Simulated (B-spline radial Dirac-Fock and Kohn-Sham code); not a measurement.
## Bk⁷⁺: N5-O23O23 lines in intermediate coupling

System: the Bk⁷⁺ ion in the configuration [Rn] 5f4.

Input file task.json (cfg lists n, l and occupation; rrms is the nuclear radius in fm):

```json
{"items": [{
  "Z": 97,
  "q": 7,
  "cfg": [[1, 0, 2], [2, 0, 2], [2, 1, 6], [3, 0, 2], [3, 1, 6], [3, 2, 10], [4, 0, 2], [4, 1, 6], [4, 2, 10], [4, 3, 14], [5, 0, 2], [5, 1, 6], [5, 2, 10], [5, 3, 4], [6, 0, 2], [6, 1, 6]],
  "A": 247,
  "rrms": 5.8153,
  "do": ["binding", "quiet", "double"]
}]}
```

Command: `python xray_run.py task.json out`

Method: relaxed Dirac-Fock hole states (ΔSCF) with Breit and QED corrections and a finite nucleus. Computed with an atomic code on a B-spline grid. The two-hole levels come from diagonalising the Coulomb interaction among the jj configurations; intensities are independent-particle Coulomb rates. Kinetic energies are from the vacuum level. Electron correlation is not included. Open outer shells are spectators and are not coupled to the holes.

```
kinetic energy (eV)  J  leading jj holes (weight)  leading LS term (weight)
              103.6  0                O2O2 (1.00)                ³P0 (0.63)
              184.8  2                O2O3 (1.00)                ¹D2 (0.69)
              187.8  1                O2O3 (1.00)                ³P1 (1.00)
              260.5  0                O3O3 (1.00)                ¹S0 (0.63)
              266.5  2                O3O3 (1.00)                ³P2 (0.69)
```

The intensity is shared as follows: 184.8 eV 69.6 %, 266.5 eV 19.8 %, 103.6 eV 6.3 %, 187.8 eV 2.6 %, 260.5 eV 1.7 %.

The strongest line, by its leading LS label ¹D2, lies at 184.8 eV. The mean weight of the leading component is 1.00 in jj and 0.73 in LS coupling, so jj labels describe these levels better.

Run: 54 s of CPU time on 1 thread of Neoverse-V2 (shared host), peak memory 0.62 GiB.
